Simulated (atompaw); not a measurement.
# PBEsol PAW (atompaw) dataset for lawrencium (Lr), scalar-relativistic all-electron reference.

Input for atompaw 4.2.0.5:

```
Lr 103
GGA-PBESOL scalarrelativistic loggrid 2001 logderivrange -7 5 301
7 7 6 5 0 0
7 0 1.5
7 1 0.5
6 2 1
0 0 0
c
c
c
c
c
v
v
c
c
c
c
v
v
c
c
c
v
c
c
2
3.00 2.85 2.20 1.55
n
n
y
0.3
n
custom rrkj gramschmidtortho sinc
bessel
2.05
3.00
2.55
3.00
3.00
2.45
PWSCFOUT
UPFDX 0.0125d0 UPFXMIN -7.d0 UPFZMESH 103.d0
END
```

Command:

```bash
atompaw < Lr.input > Lr.log
```

Output (summary file):

```
Completed calculations for Lr (AE)

 Exchange-correlation type: GGA, Perdew-Burke-Ernzerhof modified (PBEsol)

 Radial integration grid is logarithmic
 r0 =   6.7864219E-05 h =   6.9900146E-03   n =      2001 rmax =   8.0000000E+01

 Scalar relativistic calculation

 AEatom converged in  61 iterations
   nz     = 103.00
   delta  =       9.119039196091E-15

 All Electron Orbital energies:
  n  l      occupancy      energy
  1  0      2.0000000E+00 -1.1341097E+04
  2  0      2.0000000E+00 -2.2190483E+03
  3  0      2.0000000E+00 -5.7958414E+02
  4  0      2.0000000E+00 -1.5697788E+02
  5  0      2.0000000E+00 -3.6796002E+01
  6  0      2.0000000E+00 -5.2925573E+00
  7  0      1.5000000E+00 -4.2683732E-01
  2  1      6.0000000E+00 -1.7510704E+03
  3  1      6.0000000E+00 -4.5311176E+02
  4  1      6.0000000E+00 -1.1595973E+02
  5  1      6.0000000E+00 -2.3525795E+01
  6  1      6.0000000E+00 -2.2600411E+00
  7  1      5.0000000E-01 -1.0934174E-01
  3  2      1.0000000E+01 -3.6362470E+02
  4  2      1.0000000E+01 -8.1860327E+01
  5  2      1.0000000E+01 -1.1672492E+01
  6  2      1.0000000E+00 -1.4597477E-01
  4  3      1.4000000E+01 -4.8039252E+01
  5  3      1.4000000E+01 -9.2682638E-01

 Total energy
   Total                    :   -75081.09516182455991

 ---
 Completed calculations for Lr (SC)

 Exchange-correlation type: GGA, Perdew-Burke-Ernzerhof modified (PBEsol)

 Radial integration grid is logarithmic
 r0 =   6.7864219E-05 h =   6.9900146E-03   n =      2001 rmax =   8.0000000E+01

 Scalar relativistic calculation

 SCatom converged in   4 iterations
   nz     = 103.00
   delta  =       2.563233455135E-15

 Valence Electron Orbital energies:
  n  l      occupancy      energy
   6  0      2.0000000E+00 -5.2925573E+00
   7  0      1.5000000E+00 -4.2683732E-01
   6  1      6.0000000E+00 -2.2600411E+00
   7  1      5.0000000E-01 -1.0934174E-01
   6  2      1.0000000E+00 -1.4597477E-01

 Total energy
   Total                    :   -75081.09516183758387
   Valence                  :    -1212.14838007130675

 PAW parameters:
       lmax =            2
         rc =    3.0152662950901190
        irc =         1532
   rc_shape =    2.8512763576067193
    rc_vloc =    2.2014784890466932
    rc_core =    1.5521103959366922
   Vloc: truncated form - Vps(r)=A.sin(qr)/r for r<rc
   Projector type: RRKJ pseudization + Gram-Schmidt ortho.
   Sinc^2 compensation charge shape zeroed at   2.8513E+00

 Number of basis functions     6
 No.   n  nodes  l      Energy         Cp coeff         Occ
  1    6    5    0   -0.5292557E+01  0.1000000E+01  0.2000000E+01
  2    7    6    0   -0.4268373E+00  0.5061849E+00  0.1500000E+01
  3    6    4    1   -0.2260041E+01  0.1000000E+01  0.6000000E+01
  4    7    5    1   -0.1093417E+00  0.7730117E+00  0.5000000E+00
  5    6    3    2   -0.1459748E+00  0.1000000E+01  0.1000000E+01
  6  999    4    2    0.3000000E+00  0.2411252E+00  0.0000000E+00

 Eigenvalues of overlap operator (in the basis of projectors):
    1        1.11963572E-01
    2        2.61071031E-01
    3        9.66624703E-01
    4        4.01585365E+00
    5        6.18780509E+00
    6        1.32824624E+02

 Orbital leakage outside PAW augmentation regions
   orb  is_core?  %out_of_sphere
   1 0    T           0.00
   2 0    T           0.00
   3 0    T          -0.00
   4 0    T           0.00
   5 0    T           0.00
   6 0    F           0.04
   7 0    F          58.65
   2 1    T           0.00
   3 1    T           0.00
   4 1    T          -0.00
   5 1    T           0.00
   6 1    F           1.18
   7 1    F          92.18
   3 2    T           0.00
   4 2    T           0.00
   5 2    T           0.00
   6 2    F          43.60
   4 3    T           0.00
   5 3    T           0.35

 Summary of PAW energies
   Total valence energy     :  -1212.14926283515524
   Smooth energy            :    -15.68531330226715
   One center               :  -1196.46394953288814
   Smooth kinetic           :     17.64217588650186
   Vloc energy              :    -11.32457740055963
   Smooth exch-corr         :    -24.98046363344233
   One-center xc            :  -1123.51604667830247
```

The run took about 70 s on one core of a shared server CPU.
